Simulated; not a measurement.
Input (CCSD(T)/6-31G):

Input:
```yaml
crystal:
  periodic: [false, false, false]
  atoms:
    - {symbol: C, position_ang: [-3.02543732, 0.13852574, -0.44903228]}
    - {symbol: C, position_ang: [-2.09613240, -0.71189960, 0.42364255]}
    - {symbol: C, position_ang: [-0.90916242, -1.22446596, -0.31076959]}
    - {symbol: C, position_ang: [0.46988148, -1.21173654, 0.24273270]}
    - {symbol: C, position_ang: [1.37591072, -0.10739456, -0.31689051]}
    - {symbol: C, position_ang: [2.79633424, -0.17636429, 0.20604354]}
    - {symbol: Cl, position_ang: [0.66780579, 1.52838265, 0.08775792]}
    - {symbol: H, position_ang: [-3.37868525, -0.43060502, -1.31189364]}
    - {symbol: H, position_ang: [-2.50116083, 1.02061872, -0.81872861]}
    - {symbol: H, position_ang: [-3.89999553, 0.46862303, 0.11482368]}
    - {symbol: H, position_ang: [-2.67866635, -1.55235513, 0.83394355]}
    - {symbol: H, position_ang: [-1.76580061, -0.12869708, 1.28710946]}
    - {symbol: H, position_ang: [-1.04947676, -1.58866001, -1.32361772]}
    - {symbol: H, position_ang: [0.98099617, -2.15674698, 0.01568233]}
    - {symbol: H, position_ang: [0.44884826, -1.11443126, 1.33188570]}
    - {symbol: H, position_ang: [1.36179987, -0.13581692, -1.40526535]}
    - {symbol: H, position_ang: [3.40511302, 0.62898736, -0.20258222]}
    - {symbol: H, position_ang: [2.81103771, -0.10284738, 1.29420954]}
    - {symbol: H, position_ang: [3.24492617, -1.13056296, -0.08180994]}
basis:
  gaussian:
    orbitals: 6-31G
magnetization: {spin_polarized: true, initial_magnetization: 1}
correlation: {method: ccsd_t, electrons: outside_noble_gas}
```

Output:

```
Functional definition: HF
integrals: 0.22 GiB planned
1286 factors; integrals over basis functions are off by at most 2.0e-4 eV
0.64 GiB of device memory are held for the factors and their scratch space
mean field: 0.52 GiB planned
mean field evaluation 1: about -18868.5992 eV, gradient 2.1e1 eV
mean field evaluation 2: about -18868.5951 eV, gradient 2.1e1 eV
mean field evaluation 4: about -18871.8222 eV, gradient 2.5e0 eV
mean field evaluation 8: about -18871.8883 eV, gradient 6.1e-4 eV
mean field evaluation 16: about -18871.8301 eV, gradient 2.5e0 eV
mean field evaluation 32: about -18871.8877 eV, gradient 2.3e-5 eV
mean field -18871.88771031 eV, -693.5290815291 hartree, gradient 2.8e-6 eV, S^2 0.765246; 1 other end points of the search recorded, 0 dependent functions left out
11 core orbitals not correlated
reference -18871.88771031 eV, -693.5290815291 hartree; 22, 21 occupied and 58, 59 virtual orbitals, 1286 factors
second order -15.45530094 eV of doubles, -0.00000000 eV of singles
coupled cluster: 1.35 GiB planned
cycle   1  -16.86870433 eV  change    -1.4e0 eV  update   9.8e-2
cycle   2  -17.50534468 eV  change   -6.4e-1 eV  update   3.4e-2
cycle   3  -17.62585582 eV  change   -1.2e-1 eV  update   1.2e-2
cycle   4  -17.63277527 eV  change   -6.9e-3 eV  update   4.1e-3
cycle   5  -17.63298268 eV  change   -2.1e-4 eV  update   1.5e-3
cycle   6  -17.63306094 eV  change   -7.8e-5 eV  update   5.6e-4
cycle   7  -17.63305732 eV  change    3.6e-6 eV  update   2.1e-4
cycle   8  -17.63306211 eV  change   -4.8e-6 eV  update   7.0e-5
cycle   9  -17.63306427 eV  change   -2.2e-6 eV  update   2.7e-5
perturbative correction -0.42090777 eV, -0.0154680754 hartree
Total energy: -18889.94168236 eV, -694.1925527642 hartree
```

It need not be the lowest isomer of its formula.
